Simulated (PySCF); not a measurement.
PaCl at UHF

Computed with UHF; PySCF, spin-free X2C with a Gaussian nucleus, basis sets Pa ANO-RCC-VDZP, Cl ANO-RCC-VDZP.

```json
{
  "state": "triplet, about 2.0 electrons in the 5f shell (Mulliken), real f orbitals that mix terms",
  "bond length": "2.610 Å",
  "harmonic wavenumber": "304 cm⁻¹",
  "force constant": "1.65 mdyn/Å",
  "rotational constant Be": "0.08145 cm⁻¹",
  "anharmonicity ωexe": "0.869 cm⁻¹",
  "vibration–rotation constant αe": "0.000310 cm⁻¹",
  "bond order (Mayer)": "0.90",
  "dipole moment (positive dipole means Pa(−)Cl(+))": "-3.82 D"
}
```

These are scalar-relativistic numbers at best; spin–orbit coupling would shift them, the dissociation energy most. Hartree–Fock leaves out correlation, which carries a large part of most bond energies and some tenths to 1 eV of ionisation energies. With d or f electrons several states lie close, and the lowest PBE0 determinant need not be the measured ground state.
